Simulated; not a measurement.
Cl4+, configuration [Ne] 3s2 3d1 (not the ground configuration). Method: non-relativistic Kohn-Sham, SCAN, spin-unpolarised, spherical densities, point nucleus; meta-GGA in the generalised Kohn-Sham scheme; computed with a radial shooting solver on a logarithmic mesh with Libxc functionals.

Radial electron density D(r) = 4 pi r^2 rho(r):

| r (bohr) | D(r) (e/bohr) |
|---|---|
| 0.004936 | 0.8366 |
| 0.00561 | 1.056 |
| 0.006377 | 1.329 |
| 0.007247 | 1.667 |
| 0.008237 | 2.082 |
| 0.009362 | 2.589 |
| 0.01064 | 3.203 |
| 0.01209 | 3.938 |
| 0.01374 | 4.810 |
| 0.01562 | 5.830 |
| 0.01775 | 7.006 |
| 0.02018 | 8.338 |
| 0.02293 | 9.812 |
| 0.02607 | 11.40 |
| 0.02963 | 13.07 |
| 0.03367 | 14.73 |
| 0.03827 | 16.32 |
| 0.04349 | 17.71 |
| 0.04943 | 18.79 |
| 0.05618 | 19.45 |
| 0.06386 | 19.60 |
| 0.07258 | 19.20 |
| 0.08249 | 18.28 |
| 0.09375 | 16.98 |
| 0.1066 | 15.51 |
| 0.1211 | 14.16 |
| 0.1376 | 13.23 |
| 0.1564 | 12.97 |
| 0.1792 | 13.56 |
| 0.2037 | 14.83 |
| 0.2315 | 16.48 |
| 0.2631 | 18.06 |
| 0.2991 | 19.03 |
| 0.3399 | 18.99 |
| 0.3863 | 17.73 |
| 0.4391 | 15.39 |
| 0.499 | 12.34 |
| 0.5672 | 9.153 |
| 0.6446 | 6.376 |
| 0.7326 | 4.380 |
| 0.8327 | 3.246 |
| 0.9464 | 2.796 |
| 1.076 | 2.695 |
| 1.222 | 2.616 |
| 1.389 | 2.373 |
| 1.579 | 1.941 |
| 1.795 | 1.411 |
| 2.04 | 0.9036 |
| 2.318 | 0.5095 |
| 2.635 | 0.2540 |
| 2.995 | 0.1119 |
| 3.404 | 0.04322 |
| 3.869 | 0.01432 |
| 4.397 | 0.003947 |
| 4.997 | 0.0008710 |
| 5.68 | 0.0001476 |

D(r) has 2 maxima, at r = 0.0618, 0.316 bohr, and minima at 0.153 bohr, inside which lie 2.17 electrons.

The calculation behind this took 0.07 s (wall time) on one thread (processor not recorded).
